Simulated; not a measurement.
Reaction (formal exchange of groups at a Ga–C bond): `[CH3][Ga]([CH3])[SiH3]` + `[CH3][GeH]([SiH3])[SH]` → `[CH3][Ga]([SiH3])[GeH]([CH3])[SiH3]` + CH₃SH

Gas-phase electronic energies from the program, PBE0-D4/def2-TZVP geometries. CCSD(T)/CBS is the MP2 limit (def2-TZVPP, def2-QZVPP) plus CCSD(T) − MP2 in def2-TZVPP, frozen cores. This one scheme is used for every species. Functionals use def2-TZVPP. B3LYP here is the variant with VWN-RPA as its local correlation; programs differ in this. For Ga, Ge outer-core shells are correlated without core-valence functions, which leaves a few kJ/mol of doubt a bond. Scalar relativity is left out up to krypton. One conformer a species, not always the lowest.

`[CH3][Ga]([CH3])[SiH3]`:

Cartesian coordinates in Å:
```
C 1.807 -0.080 1.002
Ga 0.085 0.160 0.065
C -0.474 1.945 -0.568
Si -1.303 -1.779 -0.383
H 1.660 -0.620 1.941
H 2.480 -0.689 0.391
H 2.301 0.869 1.216
H -0.181 2.054 -1.618
H -1.557 2.074 -0.521
H 0.009 2.746 -0.005
H -1.150 -2.851 0.642
H -0.924 -2.382 -1.696
H -2.755 -1.447 -0.466
```

`[CH3][GeH]([SiH3])[SH]`:

Cartesian coordinates in Å:
```
C -0.083 1.740 0.854
Ge 0.553 -0.041 0.368
Si -0.388 -0.866 -1.660
S -0.140 -1.365 2.037
H -1.171 1.744 0.919
H 0.229 2.465 0.101
H 0.334 2.031 1.818
H 2.097 -0.063 0.324
H 0.112 -0.105 -2.838
H -1.868 -0.746 -1.599
H -0.023 -2.299 -1.826
H 0.349 -2.495 1.502
```

`[CH3][Ga]([SiH3])[GeH]([CH3])[SiH3]`:

Cartesian coordinates in Å:
```
C 0.967 -2.243 -1.185
Ga 0.626 -0.302 -1.042
Si 1.958 1.348 -2.210
Ge -1.153 0.480 0.454
C -2.425 -0.924 1.000
Si -0.132 1.416 2.397
H 0.032 -2.794 -1.312
H 1.645 -2.493 -2.001
H 1.417 -2.587 -0.248
H 3.236 0.814 -2.761
H 2.290 2.498 -1.322
H 1.172 1.892 -3.357
H -1.949 1.633 -0.204
H -3.167 -0.518 1.689
H -1.894 -1.738 1.495
H -2.941 -1.325 0.127
H 0.759 2.548 2.024
H 0.700 0.386 3.082
H -1.141 1.910 3.375
```

CH₃SH:

```xyz
6

C    -0.362    0.145    0.299
S     0.762    0.295   -1.107
H    -1.012   -0.724    0.200
H    -0.980    1.043    0.291
H     0.181    0.106    1.242
H     1.410   -0.865   -0.925
```

Problem. Is it downhill or uphill in electronic energy at CCSD(T)/CBS, and by how much? (Best estimate.)

Solution. The calculation gave: Uphill: ΔE = +12.1 kcal/mol.

Problem. What do these levels give: PBE-D4, B3LYP-D4, ωB97X-V, B2PLYP, CCSD(T)/def2-TZVPP, HF/CBS(def2)? (Best estimate.)

Solution. Computed: PBE-D4 10.3, B3LYP-D4 11.1, ωB97X-V 12.6, B2PLYP 12.5, CCSD(T)/def2-TZVPP 12.2, HF/CBS(def2) 14.1 kcal/mol.

Largest T1 diagnostic among the species: 0.012.

In def2-TZVPP, CCSD(T) changes the Hartree–Fock value by −1.8 kcal/mol (the triples alone add −0.2 kcal/mol) and MP2 changes it by −0.8 kcal/mol. The D4 term adds −0.8 kcal/mol with B3LYP and −0.6 kcal/mol with PBE0; it sums over pairs of atoms, weighted by their polarisabilities, and B3LYP, whose exchange is more repulsive, gets the larger term.

Wall times of runs on species here (6 to 19 atoms): PBE-D4/def2-TZVPP single point (4 runs), 0.4 to 3.5 s each on 4 threads, plus one NVIDIA H100 GPU for one of the runs; B3LYP-D4/def2-TZVPP single point (4 runs), 0.5 to 7.5 s each on 4 threads, plus one NVIDIA H100 GPU for one of the runs; wB97X-V/def2-TZVPP single point (4 runs), 0.9 to 12 s each on 4 threads, plus one NVIDIA H100 GPU for one of the runs; MP2/def2-QZVPP single point (3 runs), 11 to 38 s each on 4 threads, plus one NVIDIA H100 GPU for one of the runs; PBE0-D4/def2-TZVP relaxation (4 runs), 2.7 s to 3.4 min each on 4 threads, plus one NVIDIA H100 GPU for one of the runs; PBE0-D4/def2-TZVP vibrational analysis (2 runs), 7.5 s to 3.9 min each on 4 threads. They ran on various AMD EPYC, Arm Neoverse and Intel Xeon processors. The hosts and some GPUs were shared, and the program was a development build.
